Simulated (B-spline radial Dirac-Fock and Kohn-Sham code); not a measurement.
How the binding energies of Cf²²⁺ add up

System: Cf²²⁺ in the configuration [Xe] 4f14 5d8; nuclear rms radius 5.8435 fm (A = 251).

The run's input, task.json:

```json
{"items": [{
  "Z": 98,
  "q": 22,
  "cfg": [[1, 0, 2], [2, 0, 2], [2, 1, 6], [3, 0, 2], [3, 1, 6], [3, 2, 10], [4, 0, 2], [4, 1, 6], [4, 2, 10], [4, 3, 14], [5, 0, 2], [5, 1, 6], [5, 2, 8]],
  "A": 251,
  "rrms": 5.8435,
  "do": ["binding"]
}]}
```

Command: `python xray_run.py task.json out`

The computed values come from a B-spline atomic structure program: Dirac-Fock (average of configuration) total-energy differences with a finite nucleus, the Breit interaction including its frequency dependence, and self-energy and vacuum-polarisation corrections. The model has no electron correlation. Energies are counted from the vacuum level. Subshells whose hole state is unreliable or did not converge are left out.

All terms are in eV, carry their sign (relaxation lowers the binding energy) and add up to the binding energy; ⟨r⟩ is the mean radius of the orbital in the initial state.

```
subshell  −ε (Koopmans)  relaxation    Gaunt  retardation      QED  binding energy  ⟨r⟩ (bohr)
      1s       136493.9     -100.02  -664.85        64.78  -321.66        135472.2       0.012
      2s        26744.4      -55.56   -83.95         6.72   -55.54         26556.1       0.051
   2p1/2        25840.3      -61.89  -140.56        12.66    -6.18         25644.3       0.041
   2p3/2        20569.1      -54.42   -85.94        21.23    -7.66         20442.3       0.052
      3s         7359.5      -27.58   -17.29         1.44   -13.04          7303.0       0.133
   3p1/2         6946.8      -29.33   -28.57         2.07    -1.86          6889.2       0.125
   3p3/2         5700.0      -25.35   -17.00         4.42    -2.12          5659.9       0.145
      4s         2360.7       -9.16    -4.31         0.38    -3.57          2344.1       0.288
   4p1/2         2169.7       -9.40    -7.11         0.50    -0.43          2153.3       0.285
   4p3/2         1828.4       -7.57    -3.88         1.12    -0.52          1817.6       0.322
   4f5/2         1067.9       -8.50    -0.25        -0.07     0.25          1059.4       0.310
   4f7/2         1051.1       -8.22     0.18        -0.06     0.18          1043.2       0.315
      5s          918.9       -1.57    -1.20         0.11    -1.00           915.3       0.579
   5p1/2          835.9       -1.53    -1.88         0.13    -0.11           832.5       0.593
   5p3/2          741.8       -1.14    -1.01         0.31    -0.14           739.8       0.656
      5d          605.8       -0.96    -0.40         0.06     0.05           604.6       0.713
```

For the deepest level, K (1s), the Breit terms make up -0.443 % of the binding energy, QED -0.237 % and orbital relaxation -0.074 %.

Spin-orbit splittings: 2p 5202.0 eV, 3p 1229.2 eV, 4p 335.7 eV, 4f 16.15 eV, 5p 92.65 eV.

Going to the tabulated ground configuration of the next ion removes an electron from O4,5 (5d), computed at 604.6 eV. NIST lists 597 ± 4 eV as the ionisation energy of this species (theoretical), -7.58 eV from the computed value. Where a p, d or f shell is open in either ion the computed value averages over both j values and all terms, while the table refers to the lowest levels; that difference holds spin-orbit splitting (largest in heavy or highly charged ions), term energies where several electrons share open shells, and correlation, and it can reach 10 % or more.
